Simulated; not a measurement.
Polarisability of the actinium ion Ac2+, [Rn] 7s1, at imaginary frequency. Calculated with a radial shooting solver on a logarithmic mesh with Libxc functionals: scalar-relativistic Kohn-Sham, exchange-only LDA, spin-polarised, spherical densities, finite nucleus; open shells are filled with parallel spins first (spin-orbit coupling, left out, can overturn this in heavy ions); Fermi nuclear charge, rms radius 5.6697 fm. Response by self-consistent Sternheimer equations with the Hartree and adiabatic exchange-only LDA kernel, the relativistic mass of each level held fixed and spin-orbit coupling left out.

w (hartree),alpha1(iw) (bohr^3),alpha2(iw) (bohr^5)
0.00266,53.24,3015
0.0143,52.93,2280
0.0360,51.26,1081
0.0697,46.61,547.2
0.118,38.40,360.6
0.186,28.69,270.8
0.280,20.40,203.8
0.413,14.47,145.1
0.605,10.26,96.52
0.892,6.995,59.92
1.35,4.396,34.13
2.12,2.484,17.16
3.59,1.219,7.171
6.94,0.4596,2.242
17.5,0.1063,0.3977

Static values: alpha1 = 53.25 bohr^3 (7.891 angstrom^3; uncoupled 75.88), alpha2 = 3052 bohr^5, alpha3 = 10270 bohr^7. C6 = 494.6, C8 = 39960, triple-dipole C9 = 17410 atomic units. One-pole (London) frequency 4 C6 / (3 alpha1^2) = 0.233 hartree, against 0.534 for minus the highest occupied eigenvalue.

Cost: the calculation behind this took 5.4 s (wall time) on one thread (processor not recorded).
